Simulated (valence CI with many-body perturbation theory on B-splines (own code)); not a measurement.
**No⁹⁶⁺: electric-dipole lines**

Level of theory: configuration interaction combined with many-body perturbation theory (CI+MBPT): four valence electrons over a frozen Dirac-Fock core [He], a basis of 11 s, 11 p, 9 d, 7 f, 5 g, 2 h, 1 i functions for each j, with the one-electron correlation potential Σ1 (screened to all orders), the two-electron term Σ2, the three-electron term Σ3, Breit, model QED; selected single and double excitations, second order for the rest (own B-spline code, finite nucleus).

The last digits are not significant, and no measured levels were compared; by estimate large intervals hold to a few tenths of a per cent, small ones and those within an open d or f shell to about a per cent. Among the levels kept, up to 330 cm⁻¹ of a level comes from second order outside the variational space, and about a tenth of that is noise between levels of different J, which matters for small intervals.

Lines 151 to 200 of 300 in falling wavelength, among levels below 32323 eV, chosen from the strongest by gf and those to the six lowest levels. Wavelengths and rates use the calculated energies. Electric multipoles are in the length gauge, E1 and E2 with the static RPA response of the core. Weak lines are less certain than strong ones. Lines between different terms over intervals too small for the method are left out, as are lines whose strength nearly cancels.

Levels are named by their leading jj configuration (3d3/2^4 stands for four electrons in 3d with j = 3/2), which in mixed levels can hold well under half, so a name can repeat and another be missing. Letters in brackets count levels of one name in rising energy.

| λ vac (Å) | Upper | Lower | A (s⁻¹) | log gf | Branch % |
| --- | --- | --- | --- | --- | --- |
| 0.8741 | (2s 2p1/2 2p3/2^2) J=1 [b] | (2s^2 2p1/2^2) J=0 | 2.03e+10 | -5.16 | 0.0 |
| 0.8695 | (2p1/2 2p3/2^3) J=1 | (2s 2p1/2^2 2p3/2) J=2 | 7.48e+10 | -4.59 | 0.0 |
| 0.8687 | (2p1/2 2p3/2^3) J=2 | (2s 2p1/2^2 2p3/2) J=2 | 7.31e+10 | -4.38 | 0.0 |
| 0.8674 | (2s 2p3/2^3) J=1 | (2s^2 2p1/2 2p3/2) J=2 | 8.08e+10 | -4.56 | 0.0 |
| 0.8666 | (2s 2p3/2^3) J=1 | (2s^2 2p1/2 2p3/2) J=1 | 5.12e+11 | -3.76 | 0.1 |
| 0.7735 | (2s^2 2p1/2 3p1/2) J=1 | (2s 2p1/2^2 2p3/2) J=1 | 4.36e+11 | -3.93 | 2.0 |
| 0.7689 | (2s^2 2p1/2 3p1/2) J=0 | (2s 2p1/2^2 2p3/2) J=1 | 1.86e+13 | -2.78 | 47.5 |
| 0.7667 | (2s^2 2p1/2 3p1/2) J=1 | (2s 2p1/2^2 2p3/2) J=2 | 7.10e+11 | -3.73 | 3.3 |
| 0.7576 | (2s 2p1/2 2p3/2 3s) J=3 | (2s 2p1/2 2p3/2^2) J=2 [b] | 4.83e+13 | -1.54 | 5.3 |
| 0.7570 | (2p1/2^2 2p3/2 3s) J=1 | (2p1/2^2 2p3/2^2) J=0 | 4.36e+14 | -0.95 | 23.8 |
| 0.7569 | (2s 2p1/2^2 3s) J=1 | (2s 2p1/2^2 2p3/2) J=1 | 2.13e+14 | -1.26 | 16.1 |
| 0.7558 | (2s 2p1/2 2p3/2 3s) J=2 [b] | (2s 2p1/2 2p3/2^2) J=1 [b] | 4.47e+14 | -0.72 | 26.4 |
| 0.7555 | (2s 2p1/2 2p3/2 3s) J=1 [a] | (2s 2p1/2 2p3/2^2) J=0 | 3.32e+14 | -1.07 | 19.0 |
| 0.7554 | (2s 2p1/2 2p3/2 3s) J=2 [b] | (2s 2p1/2 2p3/2^2) J=2 [b] | 1.08e+14 | -1.34 | 6.4 |
| 0.7537 | (2s 2p1/2^2 3s) J=0 | (2s 2p1/2^2 2p3/2) J=1 | 1.26e+15 | -0.97 | 100.0 |
| 0.7528 | (2p1/2^2 2p3/2 3s) J=2 | (2p1/2^2 2p3/2^2) J=2 | 6.59e+14 | -0.55 | 69.4 |
| 0.7522 | (2p1/2^2 2p3/2 3s) J=1 | (2p1/2^2 2p3/2^2) J=2 | 1.09e+15 | -0.56 | 59.4 |
| 0.7516 | (2s^2 2p3/2 3s) J=1 | (2s^2 2p3/2^2) J=0 | 4.43e+14 | -0.95 | 24.2 |
| 0.7515 | (2s 2p1/2 2p3/2 3s) J=1 [b] | (2s 2p1/2 2p3/2^2) J=1 [b] | 2.71e+14 | -1.16 | 12.7 |
| 0.7513 | (2s 2p1/2 2p3/2 3s) J=0 | (2s 2p1/2 2p3/2^2) J=1 [b] | 6.70e+14 | -1.25 | 30.5 |
| 0.7511 | (2s 2p1/2 2p3/2 3s) J=1 [b] | (2s 2p1/2 2p3/2^2) J=2 [b] | 9.14e+14 | -0.63 | 42.7 |
| 0.7511 | (2s 2p1/2 2p3/2 3s) J=1 [b] | (2s 2p1/2 2p3/2^2) J=1 [a] | 2.59e+14 | -1.18 | 12.1 |
| 0.7509 | (2s 2p1/2 2p3/2 3s) J=0 | (2s 2p1/2 2p3/2^2) J=1 [a] | 8.78e+14 | -1.13 | 40.0 |
| 0.7505 | (2s 2p1/2^2 3s) J=1 | (2s 2p1/2^2 2p3/2) J=2 | 1.11e+15 | -0.55 | 83.8 |
| 0.7503 | (2s 2p1/2 2p3/2 3s) J=2 [c] | (2s 2p1/2 2p3/2^2) J=2 [b] | 5.07e+14 | -0.67 | 42.0 |
| 0.7502 | (2s 2p1/2 2p3/2 3s) J=3 | (2s 2p1/2 2p3/2^2) J=3 | 5.92e+14 | -0.46 | 65.6 |
| 0.7502 | (2s 2p1/2 2p3/2 3s) J=2 [c] | (2s 2p1/2 2p3/2^2) J=1 [a] | 6.51e+13 | -1.56 | 5.4 |
| 0.7501 | (2s 2p1/2 2p3/2 3s) J=1 [c] | (2s 2p1/2 2p3/2^2) J=1 [a] | 5.07e+14 | -0.89 | 46.2 |
| 0.7500 | (2s 2p1/2 2p3/2 3s) J=2 [a] | (2s 2p1/2 2p3/2^2) J=2 [a] | 5.91e+14 | -0.60 | 74.0 |
| 0.7496 | (2s^2 2p1/2 3s) J=1 | (2s^2 2p1/2 2p3/2) J=2 | 1.09e+15 | -0.56 | 72.0 |
| 0.7491 | (2s^2 2p1/2 3s) J=0 | (2s^2 2p1/2 2p3/2) J=1 | 1.32e+15 | -0.95 | 100.0 |
| 0.7490 | (2s^2 2p1/2 3s) J=1 | (2s^2 2p1/2 2p3/2) J=1 | 2.17e+14 | -1.26 | 14.3 |
| 0.7481 | (2s 2p1/2 2p3/2 3s) J=2 [b] | (2s 2p1/2 2p3/2^2) J=3 | 9.20e+14 | -0.41 | 54.3 |
| 0.7479 | (2s 2p1/2 2p3/2 3s) J=1 [a] | (2s 2p1/2 2p3/2^2) J=2 [a] | 1.00e+15 | -0.60 | 57.3 |
| 0.7476 | (2s^2 2p3/2 3s) J=2 | (2s^2 2p3/2^2) J=2 | 6.66e+14 | -0.55 | 70.5 |
| 0.7469 | (2s^2 2p3/2 3s) J=1 | (2s^2 2p3/2^2) J=2 | 1.10e+15 | -0.56 | 60.2 |
| 0.7431 | (2s 2p1/2 2p3/2 3s) J=2 [c] | (2s 2p1/2 2p3/2^2) J=3 | 8.07e+13 | -1.48 | 6.7 |
| 0.7257 | (2s 2p1/2 2p3/2 3p1/2) J=1 [a] | (2s^2 2p3/2^2) J=2 | 6.59e+11 | -3.81 | 0.1 |
| 0.7252 | (2s 2p1/2 2p3/2 3p1/2) J=2 [a] | (2s^2 2p3/2^2) J=2 | 1.99e+10 | -5.11 | 0.0 |
| 0.7241 | (2s 2p1/2 2p3/2 3p1/2) J=3 | (2s^2 2p3/2^2) J=2 | 7.80e+09 | -5.37 | 0.0 |
| 0.7212 | (2s 2p1/2^2 3p1/2) J=1 | (2s^2 2p1/2 2p3/2) J=2 | 6.18e+11 | -3.84 | 0.0 |
| 0.7206 | (2s 2p1/2^2 3p1/2) J=1 | (2s^2 2p1/2 2p3/2) J=1 | 2.01e+11 | -4.33 | 0.0 |
| 0.7205 | (2s 2p1/2 2p3/2 3p1/2) J=2 [b] | (2s^2 2p3/2^2) J=2 | 1.75e+12 | -3.17 | 0.1 |
| 0.7204 | (2s 2p1/2^2 3p1/2) J=0 | (2s^2 2p1/2 2p3/2) J=1 | 5.91e+12 | -3.34 | 22.3 |
| 0.7187 | (2s 2p1/2 2p3/2 3p1/2) J=1 [b] | (2s^2 2p3/2^2) J=2 | 1.58e+10 | -5.43 | 0.0 |
| 0.7187 | (2s 2p1/2 2p3/2 3p1/2) J=2 [c] | (2s^2 2p3/2^2) J=2 | 6.32e+11 | -3.61 | 0.0 |
| 0.7147 | (2s 2p1/2 2p3/2 3p1/2) J=1 [c] | (2s^2 2p3/2^2) J=2 | 2.59e+12 | -3.23 | 0.1 |
| 0.7035 | (2s^2 2p1/2 4s) J=1 | (2s^2 2p3/2^2) J=2 | 3.24e+09 | -6.14 | 0.0 |
| 0.7034 | (2p1/2^2 2p3/2 3s) J=2 | (2s^2 2p3/2^2) J=2 | 4.57e+10 | -4.77 | 0.0 |
| 0.7028 | (2p1/2^2 2p3/2 3s) J=1 | (2s^2 2p3/2^2) J=2 | 6.23e+10 | -4.86 | 0.0 |

The calculation behind this took 3 min of wall time on one thread of Arm Neoverse V1. The host was shared with other jobs, which can slow a run.
